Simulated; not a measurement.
Values are calculated unless marked as measured or tabulated.
Species: At32+. Configuration: [Kr] 4d10 4f7.

Code: a radial shooting solver on a logarithmic mesh with Libxc functionals. Model: scalar-relativistic Kohn-Sham, SCAN, spin-polarised, spherical densities, finite nucleus; open shells are filled with parallel spins first (spin-orbit coupling, left out, can overturn this in heavy ions); meta-GGA in the generalised Kohn-Sham scheme; Fermi nuclear charge, rms radius 5.5391 fm.

Energy parts (Ry):
| part | energy |
|---|---|
| total | -44682.7551 |
| kinetic | 51153.2700 |
| electron-nucleus | -107520.2916 |
| Hartree | 12422.1684 |
| exchange-correlation | -737.9018 |

Orbitals (lengths in bohr, moments of r in powers of bohr; r(max) is where P^2 peaks):
| orbital | occ. | eigenvalue (Ry) | <r^4> | r(max) |
|---|---|---|---|---|
| 1s up | 1 | -7135.942 | 2.956e-07 | 0.009300 |
| 1s down | 1 | -7135.944 | 2.956e-07 | 0.009300 |
| 2s up | 1 | -1363.247 | 0.00004193 | 0.05428 |
| 2s down | 1 | -1363.199 | 0.00004192 | 0.05428 |
| 2p up | 3 | -1171.762 | 0.00003570 | 0.04555 |
| 2p down | 3 | -1171.723 | 0.00003569 | 0.04555 |
| 3s up | 1 | -395.1697 | 0.001475 | 0.1530 |
| 3s down | 1 | -394.4462 | 0.001466 | 0.1529 |
| 3p up | 3 | -340.5072 | 0.001670 | 0.1538 |
| 3p down | 3 | -339.7162 | 0.001659 | 0.1537 |
| 3d up | 5 | -287.2990 | 0.001280 | 0.1257 |
| 3d down | 5 | -286.6428 | 0.001268 | 0.1255 |
| 4s up | 1 | -150.6886 | 0.02717 | 0.3377 |
| 4s down | 1 | -149.4535 | 0.02746 | 0.3379 |
| 4p up | 3 | -131.8649 | 0.03443 | 0.3548 |
| 4p down | 3 | -130.6952 | 0.03485 | 0.3552 |
| 4d up | 5 | -111.2408 | 0.03959 | 0.3548 |
| 4d down | 5 | -110.0427 | 0.04025 | 0.3555 |
| 4f up | 7 | -89.70993 | 0.03671 | 0.3038 |

The highest occupied level is 4f up at -1220.6 eV. Summed over all electrons, <r^2> = 4.463 bohr^2, which gives a Langevin (diamagnetic) susceptibility term of -3.53 x 10^-6 cm^3/mol. The spin density at the nucleus is -97.3 e/bohr^3 (1s 0.0, 2s -25.5, 3s -215.0, 4s 143.2).

Empty levels of this run are not shown, since the potential may be unsettled where no density lies.

Cost: the run behind this needed 0.24 s (wall time) on one thread (processor not recorded).
